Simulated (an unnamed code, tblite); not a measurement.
Removing an electron: (Me2Ga-mu-CCH)2 (C₈H₁₄Ga₂). Total charge 0; singlet. Geometry: PBE-D4/def2-SVP. The unnamed code, gas phase; energy differences of separate SCF runs; the oxidised species was run as a doublet alone.

```xyz
24

Ga    0.026    1.159   -0.851
C     0.924    2.724   -0.035
C    -0.845    0.887   -2.608
C     1.369   -0.474   -0.607
C     2.449   -0.851   -1.084
Ga   -0.026   -1.160    0.851
C    -0.920   -2.730    0.043
C     0.845   -0.878    2.606
C    -1.371    0.470    0.601
C    -2.454    0.846    1.075
H     1.265    2.478    0.989
H     0.223    3.582    0.020
H     1.804    3.020   -0.641
H    -0.119    1.060   -3.427
H    -1.229   -0.149   -2.688
H    -1.694    1.590   -2.727
H     3.395   -1.181   -1.500
H    -1.779   -3.047    0.669
H    -1.293   -2.479   -0.969
H    -0.208   -3.575   -0.041
H     1.271    0.143    2.663
H     1.663   -1.612    2.752
H     0.106   -0.999    3.423
H    -3.401    1.175    1.487
```

The xTB rows come from tblite.

```tsv
level	−HOMO (eV)	vertical IE (eV)	−LUMO (eV)	HOMO–LUMO gap (eV)
GFN1-xTB	10.98	13.06	6.91	4.06
GFN2-xTB	10.43	12.55	6.57	3.86
PBE-D4/def2-TZVP	6.13	8.27	1.99	4.15
BLYP-D4/def2-TZVP	5.98	8.17	1.86	4.12
PBE0-D4/def2-TZVP	7.28	8.76	1.11	6.17
```

 Raw xTB energy differences between charge states are shifted by several eV; the methods need an empirical correction for them.

Cost (inputs of 24 atoms), wall time on Arm Neoverse V2, for example: PBE0-D4/def2-TZVP single point in the unnamed code (2 runs), 21 to 42 s each on 4 threads. The hosts were shared with other jobs. The unnamed code was a development build.
